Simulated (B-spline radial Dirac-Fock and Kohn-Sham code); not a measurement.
Mt 6d3/2: cross section and angular parameters

System: the free meitnerium atom, configuration [Rn] 5f14 6d7 7s2 (predicted ground configuration); threshold 10.58 eV (orbital energy of the model). These are calculated numbers from a B-spline atomic structure program; the model is Dirac-Hartree-Slater photoionisation with a Latter tail; cross sections with all multipoles, angular parameters from the dipole term and its interference with E2.

```
hν (eV)  σ (kb)       β       γ       δ
     60    2350   0.907   0.055   0.021
   75.4    1140   1.131   0.100   0.018
     80     934   1.195   0.106   0.015
   80.8     903   1.206   0.106   0.014
    122     210   1.673  -0.040   0.004
    138     133   1.786   0.002   0.014
    265    14.7   0.362   0.507  -0.059
    281    13.2   0.053   0.418  -0.053
    400    10.0  -0.807  -0.093   0.054
    908    6.95   0.197   0.216   0.059
   1070    5.97   0.386   0.251   0.039
   1470    4.14   0.692   0.221   0.008
   2060    2.56   0.947   0.104  -0.005
   2150    2.39   0.975   0.087  -0.005
   2380    2.03   1.037   0.049  -0.004
   2440       ?       ?       ?       ?
   2740    1.59   1.115   0.003   0.000
   2820    1.51   1.130  -0.005   0.001
   2920    1.42   1.148  -0.013   0.002
   3620   0.948   1.245  -0.042   0.015
   4000   0.777   1.284  -0.038   0.022
   4560   0.593   1.329  -0.013   0.032
 5414.7   0.409   1.378   0.058   0.047
   6000   0.325   1.402   0.122   0.056
   6010   0.323   1.403   0.124   0.056
 8047.8   0.161   1.452   0.393   0.083
 9251.7   0.114   1.467   0.566   0.096
   9470   0.107   1.469   0.598   0.098
  11300  0.0676   1.477   0.863   0.115
  13400  0.0425   1.477   1.158   0.133
```

Q: Give the values at 2440 eV.

A: σ = 1.94 kb, β = 1.052, γ = 0.040, δ = -0.004.
